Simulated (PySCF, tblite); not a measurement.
Isomers of [C5H14OP]+ (charge +1), one GFN2-xTB conformer each. Single-point energies are computed at PBE0/pcSseg-1 (PySCF, gas phase, no added dispersion term), electronic only.

```json
{"SMILES": "CCCC[PH2+]CO", "GFN2-xTB relative energy (kJ/mol)": "29.2"}
{"SMILES": "CC[P@H+](C)COC", "GFN2-xTB relative energy (kJ/mol)": "0.0"}
```

Conformers: `[CH3:1][CH2:2][CH2:3][CH2:4][PH2+:5][CH2:6][OH:7]` (charge +1) with C1–C2–C3–C4 -177°, C2–C3–C4–P5 -51°, C3–C4–P5–C6 -163°, C4–P5–C6–O7 -177°, P5–C6–O7–H -178°; `[CH3:1][CH2:2][P@H+:3]([CH3:4])[CH2:5][O:6][CH3:7]` (charge +1) with C1–C2–P3–C4 -175°, C2–P3–C5–O6 -176°, P3–C5–O6–C7 177°.

**Question.** What does PBE0/pcSseg-1 give for the same structures?

**Answer.** 
```json
{"SMILES": "CC[P@H+](C)COC", "PBE0/pcSseg-1 E (Eh)": "-614.78313", "PBE0/pcSseg-1 (kJ/mol)": "0.0", "GFN2-xTB (kJ/mol)": "0.0", "point group": "C1"}
{"SMILES": "CCCC[PH2+]CO", "PBE0/pcSseg-1 E (Eh)": "-614.76752", "PBE0/pcSseg-1 (kJ/mol)": "41.0", "GFN2-xTB (kJ/mol)": "29.2", "point group": "C1"}
```

Both levels put the same isomer lowest. As drawn, the higher has an O–H bond, which the lower lacks.

**Question.** Which frontier levels and rotational constants go with these structures?

**Answer.** 
```tsv
SMILES	HOMO (eV, PBE0/pcSseg-1)	LUMO (eV)	A, B, C (MHz)
CC[P@H+](C)COC	-12.03	-3.71	3340, 1198, 942.1
CCCC[PH2+]CO	-13.04	-4.36	5759, 802.7, 733.6
```

**Question.** What happens when harmonic zero-point energies from GFN2-xTB frequencies are added?

**Answer.** 
```tsv
SMILES	ZPE (kJ/mol)	electronic (kJ/mol)	with ZPE (kJ/mol)
CC[P@H+](C)COC	468.4	0.0	0.0
CCCC[PH2+]CO	471.1	41.0	43.7
```

The zero-point energies span 2.7 kJ/mol. The order is unchanged.

Time and hardware: of two of the runs behind this (PBE0/pcSseg-1 NMR shielding; inputs of 21 atoms), the shorter needed 79 s of wall time and the longer 93 s, on one thread (processor not recorded).
